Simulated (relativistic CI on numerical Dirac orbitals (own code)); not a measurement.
**Inner-shell lines of Ds⁸⁶⁺**

Calculated at this level of theory: Dirac-Coulomb-Breit CI, separate exchange-only KLI orbitals for each configuration, a model potential for QED, valence Slater integrals scaled by 0.85 (own radial code, finite nucleus).

CI space (outside the closed core 2s2 2p6 3s2 3p6): 1s²3d⁶, 1s3d⁶4p. Levels of other configurations are missing.

The table holds the strongest lines. The upper levels have an inner-shell vacancy. Auger decay, open to those above the ionisation limit, is not computed, and radiative decays to configurations outside the model are missing too. Absolute energies can be off by a few tenths of a per cent, and at this charge the scaling can make term splittings too narrow, so close lines can change order. LS names give the leading component, which can be well under half, for lower levels too. Brackets number the levels in order of energy.

```
  E (eV)               Upper            Lower   A (s⁻¹)  gA (s⁻¹)
180903.2   1s3d⁶4p ³I°7 [47]   1s²3d⁶ ³H6 [6]  3.36e+15  5.05e+16
180920.7   1s3d⁶4p ³I°7 [93]  1s²3d⁶ ¹I6 [20]  3.37e+15  5.05e+16
181877.6  1s3d⁶4p ³F°4 [134]   1s²3d⁶ ³F4 [1]  7.46e+15  6.71e+16
181877.7  1s3d⁶4p ³D°3 [148]   1s²3d⁶ ³P2 [2]  8.23e+15  5.76e+16
181878.6  1s3d⁶4p ³G°5 [136]   1s²3d⁶ ³F4 [1]  7.54e+15  8.29e+16
181897.6  1s3d⁶4p ³G°4 [253]  1s²3d⁶ ³F3 [13]  5.69e+15  5.12e+16
181897.9  1s3d⁶4p ³H°6 [206]   1s²3d⁶ ³G5 [7]  5.56e+15  7.23e+16
181898.9  1s3d⁶4p ³I°7 [203]   1s²3d⁶ ³H6 [6]  6.77e+15  1.02e+17
181899.3  1s3d⁶4p ³H°5 [248]  1s²3d⁶ ¹G4 [12]  6.70e+15  7.37e+16
181899.6  1s3d⁶4p ³F°4 [229]  1s²3d⁶ ³D3 [10]  6.31e+15  5.68e+16
181905.6  1s3d⁶4p ³H°5 [285]  1s²3d⁶ ¹I6 [20]  5.04e+15  5.55e+16
181915.0  1s3d⁶4p ³G°5 [349]  1s²3d⁶ ³F4 [27]  7.43e+15  8.17e+16
181916.6  1s3d⁶4p ³G°5 [291]  1s²3d⁶ ³H4 [17]  5.64e+15  6.20e+16
181917.5  1s3d⁶4p ³H°6 [301]  1s²3d⁶ ³H5 [19]  4.12e+15  5.35e+16
181918.3  1s3d⁶4p ¹K°7 [307]  1s²3d⁶ ¹I6 [20]  6.89e+15  1.03e+17
181919.1  1s3d⁶4p ³F°4 [351]  1s²3d⁶ ³F4 [27]  6.20e+15  5.58e+16
181920.1  1s3d⁶4p ³H°5 [332]  1s²3d⁶ ¹G4 [23]  6.11e+15  6.72e+16
181922.6  1s3d⁶4p ¹I°6 [314]  1s²3d⁶ ¹I6 [20]  4.72e+15  6.14e+16
181936.7  1s3d⁶4p ³G°4 [391]  1s²3d⁶ ³F3 [33]  6.51e+15  5.86e+16
181937.4  1s3d⁶4p ³G°5 [379]  1s²3d⁶ ¹G4 [31]  5.50e+15  6.05e+16
```

The run behind this took 0.56 s of wall time on one thread (processor not recorded).
